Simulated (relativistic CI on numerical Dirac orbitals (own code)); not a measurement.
# Fm LXXVIII: q coefficients and field-shift factors

These numbers are calculated, not measured: Dirac-Coulomb-Breit CI, KLI orbitals optimised for each configuration, derivatives by finite differences, unscaled Slater integrals, QED left out (own radial code, finite nucleus).

Configuration list (outside the closed core [Ne]): 3s2 3p6 3d5, 3s2 3p5 3d6, 3s2 3p4 3d7, 3s 3p6 3d6, 3p6 3d7, 3s 3p5 3d7, 3s2 3p6 3d4 4s, 3s2 3p6 3d3 4s2. Levels of other configurations are missing.

With x = (α/α₀)² − 1 an excitation energy changes as ω = ω₀ + qx; K = 2q/ω₀ is the relative enhancement. Terms are leading LS components, so labels can repeat. The field-shift factor is F = δν/δ⟨r²⟩ for the transition from the lowest level.

Lowest level 3s2 3p6 3d5 2D_5/2.

```csv
Level,ω₀ (cm⁻¹),q (cm⁻¹),F (GHz/fm²)
3s2 3p6 3d5 6S_5/2,2216997,2.466e+06,285
3s2 3p6 3d5 2H_11/2,2336663,2.404e+06,287
3s2 3p6 3d5 4G_7/2,2338686,2.442e+06,286
3s2 3p6 3d5 4D_3/2,2374690,2.468e+06,286
3s2 3p6 3d5 2G_9/2,2422034,2.433e+06,288
3s2 3p6 3d5 2D_5/2,2479810,2.452e+06,288
3s2 3p6 3d5 2F_7/2,2527184,2.449e+06,288
3s2 3p6 3d5 2S_1/2,2557589,2.489e+06,289
3s2 3p6 3d5 2D_3/2,2776353,2.499e+06,300
3s2 3p6 3d5 6S_5/2,4544005,4.928e+06,569
3s2 3p6 3d5 4G_11/2,4634989,4.875e+06,573
3s2 3p6 3d5 4D_7/2,4648624,4.913e+06,570
3s2 3p6 3d5 4G_9/2,4665183,4.891e+06,570
3s2 3p6 3d5 2I_13/2,4680136,4.842e+06,574
3s2 3p6 3d5 4D_1/2,4753101,4.941e+06,572
3s2 3p6 3d5 4P_3/2,4760050,4.936e+06,575
3s2 3p6 3d5 2F_5/2,4764246,4.915e+06,572
3s2 3p6 3d5 2H_9/2,4818182,4.901e+06,578
3s2 3p6 3d5 2G_7/2,4846740,4.893e+06,572
3s2 3p6 3d5 2D_3/2,4877660,4.909e+06,569
3s2 3p6 3d5 4F_5/2,4890144,4.934e+06,579
3s2 3p6 3d5 2G_7/2,4957705,4.909e+06,578
3s2 3p6 3d5 4P_1/2,4968152,4.935e+06,575
```

At this charge energies of transitions that change n are usually good to better than 1 %, and those within a shell (Δn = 0) to a few per cent.

**Question.** Which transition from the lowest level has the largest |K|?

**Answer.** 3s2 3p6 3d5 6S_5/2 at 2216997 cm⁻¹, K = 2.22.
